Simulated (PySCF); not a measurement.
C3H8N (SMILES CC(C)[NH]), doublet, geometry from GFN2-xTB; MP2/STO-3G (PySCF).

A correct input:

PySCF was given this input:
```python
from pyscf import gto, scf, mp

mol = gto.M(
    atom='''
C    -1.079160    0.804717    0.469369
C    -0.048364   -0.005938   -0.328049
C     1.394288    0.341077    0.076155
N    -0.217119   -1.390650   -0.337606
H    -0.899616    1.871028    0.355662
H    -1.006001    0.550293    1.525219
H    -2.089542    0.583745    0.128694
H    -0.140417    0.303640   -1.393142
H     1.604981    1.388797   -0.120265
H     1.528821    0.142308    1.136300
H     2.086945   -0.280873   -0.482225
H    -1.165927   -1.663528   -0.091855
''',
    basis='sto-3g',
    charge=0,
    spin=1,
    verbose=5,
)

mf = scf.UHF(mol)
mf.kernel()

pt = mp.MP2(mf)
pt.kernel()
print('E(MP2) = %.10f' % pt.e_tot)
```

It converges to -170.75788 Eh.

Edit:
```diff
 mf = scf.UHF(mol)
-mf.kernel()
```

### Question
Predict the outcome of the edited job.

### Answer
The SCF wasn't run ahead of the correlated step. The program accepts it and gives the same energy as the correct input, -170.75788 Eh, so here the slip does no harm.

Edit:
```diff
     spin=1,
+    max_memory=4,
 )
```

### Question
What does the program do after this edit?

### Answer
max_memory was typed in GB, but PySCF reads MB. The program accepts it and gives the same energy as the correct input, -170.75788 Eh, so here the slip costs only time: roughly 4 s instead of 0.8 s on shared cores.

Edit:
```diff
 mf = scf.UHF(mol)
+mf.max_cycle = 3
 mf.kernel()
```

### Question
What happens when this is run?

### Answer
max_cycle is too small for the SCF. The run doesn't converge: `SCF not converged.`.
